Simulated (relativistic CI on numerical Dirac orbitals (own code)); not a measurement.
## Forbidden transitions in Ds LXXXII

Method of calculation: Dirac-Coulomb-Breit CI, separate exchange-only KLI orbitals for each configuration, model QED (radiative potential, 1s self-energy scaled to tabulated hydrogen-like ionisation energies), unscaled Slater integrals (own radial code, finite nucleus).

Configuration list (outside the closed core [Ar]): 3d10 4s, 3d10 4p, 3d10 4d, 3d10 4f, 3d10 5s, 3d10 5p, 3d10 5d, 3d9 4s2, 3d10 5f, 3d10 5g, 3d9 4p2, 3d8 4s 4p2, 3d9 4p 4d, 3d10 6s, 3d9 4s 4p, 3d10 6p. Levels of other configurations are missing.

```csv
λ vac (Å),Lower,Upper,Type,A (s⁻¹),log gf
2.1422,3d10 4p 2P°_3/2 [3],3d9 4p 4d 2P°_1/2 [166],E2,1.17e+11,-3.79
2.1450,3d10 4p 2P°_3/2 [3],3d9 4p 4d 2F°_5/2 [163],E2,8.40e+10,-3.46
2.1508,3d10 4p 2P°_1/2 [2],3d9 4p 4d 4F°_5/2 [92],E2,9.00e+10,-3.43
2.1545,3d10 4p 2P°_3/2 [3],3d9 4p 4d 4F°_7/2 [156],E2,1.10e+11,-3.21
2.3145,3d10 4p 2P°_3/2 [3],3d9 4p 4d 2P°_3/2 [138],E2,4.17e+11,-2.87
2.3197,3d10 4p 2P°_3/2 [3],3d9 4p 4d 2P°_1/2 [133],E2,3.60e+11,-3.24
2.3238,3d10 4p 2P°_1/2 [2],3d9 4p 4d 2F°_5/2 [77],E2,4.89e+11,-2.62
2.3247,3d10 4p 2P°_1/2 [2],3d9 4p 4d 2P°_3/2 [74],E2,5.10e+11,-2.78
2.3251,3d10 4p 2P°_3/2 [3],3d9 4p 4d 2P°_1/2 [127],E2,1.64e+11,-3.58
2.3262,3d10 4p 2P°_3/2 [3],3d9 4p 4d 2D°_5/2 [124],E2,3.39e+11,-2.78
2.3294,3d10 4p 2P°_3/2 [3],3d9 4p 4d 2F°_7/2 [122],E2,2.37e+11,-2.81
2.4077,3d10 4p 2P°_1/2 [2],3d9 4p 4d 4F°_5/2 [58],E2,8.08e+10,-3.38
2.9203,3d10 4s 2S_1/2 [1],3d9 4s2 2D_3/2 [23],E2,1.02e+11,-3.28
2.9275,3d10 4p 2P°_1/2 [2],3d9 4s 4p 2F°_5/2 [25],E2,8.32e+10,-3.19
2.9323,3d10 4p 2P°_3/2 [3],3d9 4s 4p 2F°_7/2 [50],E2,8.42e+10,-3.06
3.2540,3d10 4s 2S_1/2 [1],3d9 4s2 2D_5/2 [12],E2,8.45e+10,-3.09
3.2603,3d10 4p 2P°_1/2 [2],3d9 4s 4p 2P°_3/2 [19],E2,9.58e+10,-3.21
3.2616,3d10 4p 2P°_1/2 [2],3d9 4s 4p 2F°_5/2 [18],E2,6.96e+10,-3.18
3.2654,3d10 4p 2P°_3/2 [3],3d9 4s 4p 4D°_7/2 [34],E2,4.14e+10,-3.28
3.2666,3d10 4p 2P°_3/2 [3],3d9 4s 4p 2D°_5/2 [32],E2,4.97e+10,-3.32
```

Terms are leading LS components. Brackets give the number of a level in order of energy, since labels repeat. The list gives strong lines, with weight on those to low levels, among the lowest 168 of 379 levels, so that lines to higher ones, which can be the strongest, are missing. Levels whose partners in the same complex of configurations lie outside the list can be far off, and so can their lines. Rates are taken at the computed energies, electric ones in the length gauge.

At this charge energies of transitions that change n are usually good to better than 1 %, and those within a shell (Δn = 0) to a few per cent.

LS names give the leading component of a level, which can be under half, so a name can repeat, a term be missing and a line seem to break the LS rules.

Time and hardware: the calculation behind this took 0.91 s of wall time on one thread (processor not recorded).
